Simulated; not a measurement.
## Which method gave which barrier?

Saddle point of CH4BClO, closed shell (CH₄BClO ([CH3][O][BH][Cl]) → CH₂BClO ([Cl][B]1[CH2][O]1) + H₂; bonds formed: B1–C4, H2–H5; bonds broken: B1–H2, C4–H5), PBE0-D4/def2-TZVP structure:

```
8
angstrom
B 0.1738 -0.1532 0.6428
H 1.4505 -0.4368 0.5177
O -0.6158 -1.1103 -0.0229
C -0.5378 0.0759 -0.7651
H 1.1287 0.2438 -0.1143
Cl -0.1083 0.6602 2.1938
H -1.3956 0.7429 -0.6963
H -0.0956 -0.0224 -1.7559
```

Computed with an electronic-structure code (basis: def2-TZVPP, with def2-QZVPP for the basis limit); correlated methods freeze the cores. Extrapolation: Hartree–Fock as exp(−7.88 √X), correlation as X^−2.97. Four methods, as single points on the PBE0-D4 structures, gave these electronic barriers from the start structure: 2.780, 2.921, 3.369, 3.987 eV.

**Question.** The methods were, in alphabetical order, BHLYP-D4, BLYP-D4, HF, r2SCAN-D4. Which gave which? (A judgement: the text doesn't fix the answer.)

**Answer.** Computed: r2SCAN-D4 2.780; BLYP-D4 2.921; BHLYP-D4 3.369; HF 3.987 eV. For comparison, CCSD(T) at an estimated basis limit (MP2 extrapolated from triple and quadruple zeta, plus CCSD(T) − MP2 in triple zeta) gives 3.080 eV.

T1 diagnostic: at most 0.015.

Labels in which every atom is bracketed show which atoms are joined, not bond orders.

For scale, one of the runs: CCSD(T)/def2-TZVPP, 191 basis functions, launched by `dft run in.yaml --threads 2 --pin off --events-out ev --progress --plain --max-ram 4352MiB`. The run took 46 s on 2 CPU threads of an Arm Neoverse V2 (shared host), with 2.1 GiB of host memory at its peak.
